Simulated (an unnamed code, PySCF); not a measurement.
Spin gap between two states, R1 and P1; the higher of the two is an excited state, each structure at its B3LYP-D3(BJ)/def2-TZVP stationary point, reached from a drawn start (curvature not checked).
R1, AsH (SMILES [AsH]) (charge 0, multiplicity 3, Z-matrix in Å and degrees):
```
As
H 1 1.5355
```
P1, AsH (SMILES [AsH]) (charge 0, multiplicity 1, Z-matrix in Å and degrees):
```
As
H 1 1.5333
```

P less R. No zero-point or thermal terms; singlets are restricted closed shells; open shells are unrestricted; no spin–orbit coupling. The lowest singlet of AsH (¹Δ) has two electrons in two degenerate π orbitals and needs two determinants. The single closed shell used here puts both in one π orbital and mixes ¹Δ with the higher ¹Σ⁺, so the gaps are those of this one-determinant singlet, not the true ³Σ⁻–¹Δ gap, and CCSD(T) mends this only in part.

Cores are frozen in the correlated methods. In cc and def2 sets filled d and f shells under p-block atoms count as core.

The values were computed with the unnamed code (Gaussian orbitals); PySCF for the D3/D4 terms. No computed number here is a measurement.

Total energies in hartree:

```
structure  PBE/def2-TZVPP  B3LYP-D3(BJ)/def2-TZVPP  CCSD(T)/cc-pVQZ
---------  --------------  -----------------------  ---------------
R1           -2236.078527             -2236.463877     -2234.936569
P1           -2236.027056             -2236.416398     -2234.895322
```

Q: Work out the spin gap at each level in eV (1 hartree = 27.21139 eV), and say how far PBE/def2-TZVPP lies from CCSD(T)/cc-pVQZ.

A: 
- PBE/def2-TZVPP: (-2236.027056) − (-2236.078527) = 0.051471 hartree = 1.401 eV
- B3LYP-D3(BJ)/def2-TZVPP: (-2236.416398) − (-2236.463877) = 0.047479 hartree = 1.292 eV
- CCSD(T)/cc-pVQZ: (-2234.895322) − (-2234.936569) = 0.041247 hartree = 1.122 eV
PBE/def2-TZVPP less CCSD(T)/cc-pVQZ: 0.279 eV. CCSD(T)/cc-pVQZ is the level counted from, the highest shown, and no exact or measured value.

The unnamed code is a quantum-chemistry and plane-wave program.
